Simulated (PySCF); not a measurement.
**Telling isomers of C11H7F apart by NMR**

All values are calculated (PySCF 2.14.0 with density-fitted response routines): shieldings: GIAO PBE0/pcSseg-1, coordinates at the GFN2-xTB level. No solvent, fast rotation and ring inversion assumed for equivalent nuclei, no relativistic terms, single conformer.

Shifts are taken against calculated references (same method and geometry level): TMS for ¹H, ¹³C. Splittings of carbon signals by F and P are missing where no couplings were computed. Where no couplings were computed, multiplicities follow the n + 1 count of equivalent neighbours, and m marks all less simple cases (inequivalent or close neighbours, rings, F or P nearby). Shifts are as computed. Against solution values, carbons near 30 ppm lie about +3 ppm off and those near 130 ppm about +5 ppm. Of 1211 compounds with measured shifts, 218 miss one by over three times the rms of a fit or turn the order of signals round; such compounds aren't used in these exercises.

(1) Tabulate the signals of `C#C[C@H]1C=Cc2ccc(F)cc21`, `C#Cc1ccc(F)cc1C1=CC1`, `C#CC#Cc1ccc(C)cc1F`, `C#Cc1ccc(F)c2c1CC=C2`, `C#C[C@@H]1[C@H]2C=C[C@]1(C#C)C=C2F`, `C#Cc1cc(F)cc2c1CC=C2` and their relative energies.

(2) What is the quickest way to tell C#C[C@H]1C=Cc2ccc(F)cc21 from C#C[C@@H]1[C@H]2C=C[C@]1(C#C)C=C2F?

(3) What is the quickest way to tell C#CC#Cc1ccc(C)cc1F from C#C[C@@H]1[C@H]2C=C[C@]1(C#C)C=C2F?

(4) What is the quickest way to tell C#Cc1ccc(F)c2c1CC=C2 from C#Cc1cc(F)cc2c1CC=C2?

Results:

(1) 
```json
{"SMILES": "C#C[C@H]1C=Cc2ccc(F)cc21", "carbon types": "4×C 7×CH", "δC": "172.0, 153.7, 145.4, 143.9, 139.9, 127.3, 120.3, 118.4, 83.8, 77.0, 43.4", "δH": "7.65 (m, 1H), 7.63 (m, 1H), 7.36 (m, 1H), 7.05 (d, 1H), 6.59 (m, 1H), 4.31 (m, 1H), 1.57 (d, 1H)", "E rel. (kcal/mol)": "6.7"}
{"SMILES": "C#Cc1ccc(F)cc1C1=CC1", "carbon types": "5×C 5×CH 1×CH2", "δC": "173.2, 142.3, 138.0, 124.2, 123.5, 123.2, 121.5, 121.1, 93.8, 87.2, 7.9", "δH": "7.94 (m, 1H), 7.68 (t, 1H), 7.48 (m, 1H), 7.32 (m, 1H), 3.14 (s, 1H), 1.41 (m, 2H)", "E rel. (kcal/mol)": "50.0"}
{"SMILES": "C#CC#Cc1ccc(C)cc1F", "carbon types": "6×C 4×CH 1×CH3", "δC": "176.7, 148.1, 142.7, 129.6, 122.1, 111.6, 90.3, 81.7, 73.7, 72.8, 24.3", "δH": "7.79 (m, 1H), 7.21 (m, 1H), 7.19 (d, 1H), 2.51 (s, 3H), 2.00 (s, 1H)", "E rel. (kcal/mol)": "31.0"}
{"SMILES": "C#Cc1ccc(F)c2c1CC=C2", "carbon types": "5×C 5×CH 1×CH2", "δC": "166.4, 157.8, 142.4, 137.7, 137.6, 134.3, 119.7, 118.1, 90.0, 86.8, 43.7", "δH": "7.71 (m, 1H), 7.32 (m, 1H), 7.30 (m, 1H), 6.87 (m, 1H), 3.70 (m, 2H), 2.97 (s, 1H)", "E rel. (kcal/mol)": "0.0"}
{"SMILES": "C#C[C@@H]1[C@H]2C=C[C@]1(C#C)C=C2F", "carbon types": "4×C 7×CH", "δC": "194.4, 160.1, 149.9, 121.2, 88.3, 87.8, 82.5, 79.1, 74.7, 59.6, 55.4", "δH": "7.22 (m, 1H), 7.21 (m, 1H), 5.84 (m, 1H), 3.51 (m, 1H), 3.17 (m, 1H), 1.79 (s, 1H), 1.33 (d, 1H)", "E rel. (kcal/mol)": "94.0"}
{"SMILES": "C#Cc1cc(F)cc2c1CC=C2", "carbon types": "5×C 5×CH 1×CH2", "δC": "172.1, 152.3, 149.2, 145.7, 139.0, 123.2, 122.2, 114.9, 91.4, 86.6, 42.6", "δH": "7.43 (m, 1H), 7.41 (m, 1H), 7.12 (m, 1H), 6.99 (m, 1H), 3.63 (m, 2H), 3.02 (s, 1H)", "E rel. (kcal/mol)": "0.1"}
```

Energies are electronic energies at PBE0/pcSseg-1 on these geometries, without zero-point or thermal terms, each for the one conformer computed, which needn't be the lowest.

(2) Both give the same number of carbon signals, with the same numbers of each carbon type, so the positions decide. The first has a substituted aromatic carbon (C) at 145.4 ppm, the second an allylic quaternary sp3 carbon (C) at 55.4 ppm. Their most deshielded carbons lie at 172.0 and 194.4 ppm. In the proton spectra the most deshielded non-exchanging signals are 7.65 (m, 1H) and 7.22 (m, 1H).

(3) Both give the same number of carbon signals, but DEPT or the intensities differ. The first has a methyl carbon on an aromatic ring (CH3) at 24.3 ppm, the second an allylic sp3 CH at 59.6 ppm. Their most deshielded carbons lie at 176.7 and 194.4 ppm. In the proton spectra the most deshielded non-exchanging signals are 7.79 (m, 1H) and 7.22 (m, 1H).

(4) Both give the same number of carbon signals, with the same numbers of each carbon type, so the positions decide. The first has a substituted aromatic carbon (C) at 137.6 ppm, the second a substituted aromatic carbon (C) at 149.2 ppm. Their most deshielded carbons lie at 166.4 and 172.1 ppm.

Timing: 6 timed runs behind this (PBE0/pcSseg-1 NMR shielding; inputs of 19 atoms) needed 46 to 82 s of wall time each (median 67 s), on one thread of Arm Neoverse V1 (where recorded). Some hosts were shared with other jobs, which can slow a run.
